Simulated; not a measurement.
The cluster In₃N₄⁻. Total charge -1; triplet. Geometry B3LYP-D4/def2-SVPD; atoms count from 1.

```xyz
7

In   -1.744   -1.910    0.271
In    0.439    1.387   -2.420
In    0.567    0.701    2.581
N     0.245   -0.093   -0.107
N     0.766    1.133   -0.092
N     0.232   -0.873    0.946
N    -0.504   -0.345   -1.180
```

In the def2 sets In takes a core potential; there is no spin–orbit coupling. The highest occupied level of the charge -1 triplet lies above zero (up to 0.32 eV). It is a level of α spin, whose loss leaves a doublet; that state wasn't run at this geometry and level. The electron is either unbound and held by the finite basis, or the level is raised by self-interaction error. At PBE0-D4/def2-TZVPD a singlet of charge -1 lies 1.88 eV below the triplet, each at its own geometry. The structure comes from a short search, and lower isomers may exist.

**Question.** Estimate the Mulliken populations from the PBE0/def2-TZVPD orbitals of the program.

**Answer.** 
```csv
atom,charge (e),spin (α − β)
In1,0.04,0.31
In2,0.09,0.12
In3,0.03,0.41
N4,1.42,-0.07
N5,-0.84,0.74
N6,-0.94,-0.07
N7,-0.80,0.57
```
Mulliken values and Mayer orders depend strongly on the basis. With diffuse functions, as here, like atoms can get unlike values, and bond orders come out low.

**Question.** Where does the spin sit?

**Answer.** Summed by element: In 0.84, N 1.16, of 2 unpaired in all. Largest on single atoms: N5 0.74, N7 0.57, In3 0.41.

**Question.** And the Mayer bond orders between bonded heavy atoms (over 0.3)?

**Answer.** In1–N6 0.52 (2.33 Å); In1–N7 0.33 (2.47 Å); In2–N5 0.48 (2.36 Å); In2–N7 0.52 (2.33 Å); In3–N6 0.58 (2.29 Å); N4–N5 0.63 (1.33 Å); N4–N6 0.70 (1.31 Å); N4–N7 0.69 (1.33 Å). Values over 0.3 also appear between atoms too far apart for a bond (In1–In3 0.34 at 4.18 Å); they arise where an orbital or an unpaired electron spreads over both atoms.
